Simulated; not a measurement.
`BOC(=C)[SiH3]` and `C=C([SiH3])C=S` differ in one atom or group.

PBE0-D4/def2-TZVP geometries, multiplicity 1. Each molecule was computed in one conformer, which needn't be the lowest.

```json
{"property": "HOMO energy (ωB97M-V/def2-TZVPP) / eV", "`BOC(=C)[SiH3]`": "-9.85"}
{"property": "HOMO–LUMO gap (PBE0/def2-TZVPP) / eV", "`BOC(=C)[SiH3]`": "6.68"}
{"property": "HOMO energy (PBE/def2-TZVPP) / eV", "`BOC(=C)[SiH3]`": "-6.58"}
{"property": "size of the dipole moment (ωB97M-V/def2-TZVPP) / D", "`BOC(=C)[SiH3]`": "0.81"}
{"property": "HOMO–LUMO gap (B3LYP/def2-TZVPP) / eV", "`BOC(=C)[SiH3]`": "6.23"}
{"property": "HOMO–LUMO gap (ωB97M-V/def2-TZVPP) / eV", "`BOC(=C)[SiH3]`": "10.81"}
```

Task: What does the change do to each property? (Best estimate.)

Result: the program gave:
| property | `C=C([SiH3])C=S` | shift |
| --- | --- | --- |
| HOMO energy (ωB97M-V/def2-TZVPP) / eV | -8.80 | 1.05 |
| HOMO–LUMO gap (PBE0/def2-TZVPP) / eV | 3.74 | -2.94 |
| HOMO energy (PBE/def2-TZVPP) / eV | -5.35 | 1.23 |
| size of the dipole moment (ωB97M-V/def2-TZVPP) / D | 1.99 | 1.18 |
| HOMO–LUMO gap (B3LYP/def2-TZVPP) / eV | 3.32 | -2.91 |
| HOMO–LUMO gap (ωB97M-V/def2-TZVPP) / eV | 8.06 | -2.75 |

With PBE0 the HOMO rises by 1.06 eV and the LUMO falls by 1.87 eV, so the gap narrows by about 2.93 eV. PBE moves the HOMO by 1.23 eV and ωB97M-V by 1.05 eV. Dipoles are sizes alone; their direction can turn.

B3LYP here is the variant with VWN-RPA as its local correlation; programs differ in this.

Positive LUMOs are unbound, so they and the gaps depend on the basis.

Wall-clock times of runs on species here (11 to 12 atoms): PBE0-D4/def2-TZVPP single point (2 runs), 2.8 to 3.9 s each; wB97M-V/def2-TZVPP single point (2 runs), 9 to 14 s each; PBE0-D4/def2-TZVP relaxation (2 runs), 23 to 81 s each. They ran on 4 threads of AMD EPYC 7B13 or Arm Neoverse V1. The hosts were shared with other jobs. The program was a development build.
